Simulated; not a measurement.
Polarisability of the plutonium ion Pu3+, [Rn] 5f5, at imaginary frequency. All-electron calculation, scalar-relativistic Kohn-Sham, LDA (Slater exchange, VWN5 correlation), spin-unpolarised, spherical densities, finite nucleus; Fermi nuclear charge, rms radius 5.8948 fm. Program: a radial shooting solver on a logarithmic mesh with Libxc functionals. Response by self-consistent Sternheimer equations with the Hartree and adiabatic LDA kernel, the relativistic mass of each level held fixed and spin-orbit coupling left out.

| w (hartree) | alpha1(iw) (bohr^3) |
|---|---|
| 0.00266 | 9.942 |
| 0.0143 | 9.933 |
| 0.0360 | 9.880 |
| 0.0697 | 9.721 |
| 0.118 | 9.381 |
| 0.186 | 8.834 |
| 0.280 | 8.137 |
| 0.413 | 7.339 |
| 0.605 | 6.389 |
| 0.892 | 5.192 |
| 1.35 | 3.773 |
| 2.12 | 2.360 |
| 3.59 | 1.221 |
| 6.94 | 0.4714 |
| 17.5 | 0.1080 |

Static values: alpha1 = 9.943 bohr^3 (1.473 angstrom^3; uncoupled 21.83).

The run behind this took 1.4 s of wall time on one thread (processor not recorded).
